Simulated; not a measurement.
CH₃F, charge +1, doublet, geometry from GFN2-xTB (a state made from the parent by changing its charge; the spin is typed, not shown lowest); R2SCAN/def2-SVP.

A correct input:

The program was given this input:
Input:
```yaml
crystal:
  periodic: [false, false, false]
  atoms:
    - {symbol: C, position_ang: [-0.57309101, 0.08399228, 0.11214081]}
    - {symbol: F, position_ang: [0.70399105, -0.11149350, -0.09491786]}
    - {symbol: H, position_ang: [-0.84497230, -0.07079984, 1.16789950]}
    - {symbol: H, position_ang: [-0.87922493, 1.08154650, -0.33862623]}
    - {symbol: H, position_ang: [-1.17317612, -0.51125881, -0.64785744]}
basis:
  gaussian:
    orbitals: def2-SVP
hamiltonian:
  xc: r2scan
total_charge: 1
magnetization: {spin_polarized: true, initial_magnetization: 1}
```

It converges to -139.10765 Eh.

Edit:
Input:
```diff
   gaussian:
-    orbitals: def2-SVP
+  orbitals: def2-SVP
 hamiltonian:
```

### Question
What happens when this is run?

### Answer
The block under gaussian lost its indent. The program stops before any SCF cycle: `Error: YAML parse error: error: line 10 column 11: 'gaussian:' is empty; name the basis at 'orbitals', or remove the key`.

Edit:
```diff
 magnetization: {spin_polarized: true, initial_magnetization: 1}
+scf:
+  occupations: {method: fixed}
```

### Question
Predict the outcome of the edited job.

### Answer
A plane-wave key was typed in a Gaussian-basis run. The program stops before any SCF cycle: `Error: invalid value for 'basis.gaussian': such a run doesn't read scf.occupations; remove what it names`.

Edit:
Input:
```diff
 hamiltonian:
-  xc: r2scan
+  xc: r2scna
 total_charge: 1
```

### Question
Predict the outcome of the edited job.

### Answer
The functional is misspelt as r2scna. The program stops before any SCF cycle: `Error: YAML parse error: error: line 13 column 7: hamiltonian.xc: unknown variant 'r2scna', expected one of 'lda', 'lda-pw', 'pw92', 'pbe', 'pbesol', 'rpbe', 'revpbe', 'blyp', 'pbe0', 'revpbe0', 'b3lyp', 'b3lyp5', 'hse06', 'wpbeh', 'hiss', 'lc_wpbe', 'cam_b3ly`.

Edit:
Input:
```diff
   atoms:
-    - {symbol: C, position_ang: [-0.57309101, 0.08399228, 0.11214081]}
-    - {symbol: F, position_ang: [0.70399105, -0.11149350, -0.09491786]}
-    - {symbol: H, position_ang: [-0.84497230, -0.07079984, 1.16789950]}
-    - {symbol: H, position_ang: [-0.87922493, 1.08154650, -0.33862623]}
-    - {symbol: H, position_ang: [-1.17317612, -0.51125881, -0.64785744]}
+    - {symbol: C, position_ang: [-1.08298505, 0.15872241, 0.21191542]}
+    - {symbol: F, position_ang: [1.33035028, -0.21069218, -0.17936876]}
+    - {symbol: H, position_ang: [-1.59676623, -0.13379231, 2.20701020]}
+    - {symbol: H, position_ang: [-1.66149432, 2.04382668, -0.63991083]}
+    - {symbol: H, position_ang: [-2.21698156, -0.96613913, -1.22427313]}
 basis:
```

### Question
What happens when this is run?

### Answer
Coordinates in bohr were typed under position_ang. The run ends without an error, but with the wrong result: -138.60870 Eh against -139.10765 Eh for the correct input (313.1 kcal/mol). Signs: <S^2> 1.98 in place of 0.75.
